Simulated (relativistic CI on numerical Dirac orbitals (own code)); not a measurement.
## At44+: q coefficients and field-shift factors

Method of calculation: Dirac-Coulomb-Breit CI, orbitals from a KLI potential per configuration, derivatives by finite differences, unscaled Slater integrals, QED left out (own radial code, finite nucleus).

Configurations in the expansion (outside the closed core [Ar] 3d10): 4s2.4p6.4d5, 4s2.4p6.4d4.4f, 4s2.4p4.4d7, 4s.4p6.4d6, 4p6.4d7, 4s2.4p6.4d4.5s, 4s2.4p6.4d3.5s2, 4p6.4d5.5s2. Levels of other configurations are missing.

With x = (α/α₀)² − 1 an excitation energy changes as ω = ω₀ + qx; K = 2q/ω₀ is the relative enhancement. Terms are leading LS components, so labels can repeat. The field-shift factor is F = δν/δ⟨r²⟩ for the transition from the lowest level.

Lowest level 4s2.4p6.4d5 2D_5/2.

```
              Level  ω₀ (cm⁻¹)  q (cm⁻¹)  F (GHz/fm²)
 4s2.4p6.4d5 6S_5/2     251614    308200         15.7
 4s2.4p6.4d5 4G_7/2     300356    303200         15.6
 4s2.4p6.4d5 4D_3/2     303475    306200         14.7
4s2.4p6.4d5 2H_11/2     312610    301100         16.8
 4s2.4p6.4d5 2G_9/2     330197    306000         16.2
 4s2.4p6.4d5 2D_5/2     341514    311100         15.6
 4s2.4p6.4d5 4P_1/2     353130    322800         15.1
 4s2.4p6.4d5 2F_7/2     359571    306600         15.1
 4s2.4p6.4d5 2D_3/2     422394    325500         17.4
 4s2.4p6.4d5 6S_5/2     544649    608200         29.9
 4s2.4p6.4d5 4D_7/2     582191    613100         30.1
4s2.4p6.4d5 4G_11/2     591108    609700         31.8
 4s2.4p6.4d5 4G_9/2     595500    610400         30.6
```

At this charge energies of transitions that change n are usually good to better than 1 %, and those within a shell (Δn = 0) to a few per cent.

(1) Which transition from the lowest level has the largest |K|?

## Answers

(1) 4s2.4p6.4d5 6S_5/2 at 251614 cm⁻¹, K = 2.45.
